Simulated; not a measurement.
Values are calculated unless marked as measured or tabulated.
Th XLVIII, configuration [Kr] 4d7.

Code: a radial shooting solver on a logarithmic mesh with Libxc functionals. Model: scalar-relativistic Kohn-Sham, PBE, spin-unpolarised, spherical densities, point nucleus.

Energy parts (eV):
| part | energy |
|---|---|
| total | -678966.93 |
| kinetic | 799014.87 |
| electron-nucleus | -1613711.78 |
| Hartree | 145554.31 |
| exchange-correlation | -9824.33 |

Orbitals (lengths in bohr, moments of r in powers of bohr):
orbital  occ.  eigenvalue (eV)      <r>
1s          2        -112310.9  0.01408
2s          2        -22656.52  0.05917
2p          6        -19317.41  0.05485
3s          2        -7315.066   0.1515
3p          6        -6378.249   0.1548
3d         10        -5557.577   0.1403
4s          2        -3250.161   0.3088
4p          6        -2912.714   0.3240
4d          7        -2588.840   0.3233
4f          0        -2288.723   0.2982
5s          0        -1817.941   0.5378
5p          0        -1668.944   0.5655

The highest occupied level is 4d at -2588.8 eV. The density falls to 0.001 e/bohr^3 at r = 0.90 bohr. For comparison, the ionisation energy in NIST's Atomic Spectra Database is 2598 eV (theoretical). In exact Kohn-Sham theory the highest level is minus the ionisation energy, but local and semilocal functionals leave it too shallow, through self-interaction and a potential that decays too fast; potentials with the right tail come closer. Summed over all electrons, <r^2> = 2.243 bohr^2, which gives a Langevin (diamagnetic) susceptibility term of -1.78 x 10^-6 cm^3/mol.

Beside tabulated values, note that spin-unpolarised runs miss the spin-polarisation part of the exchange energy of open shells, and scalar-relativistic runs lack spin-orbit coupling.

Time and hardware: the calculation behind this took 0.19 s (wall time) on one thread (processor not recorded).
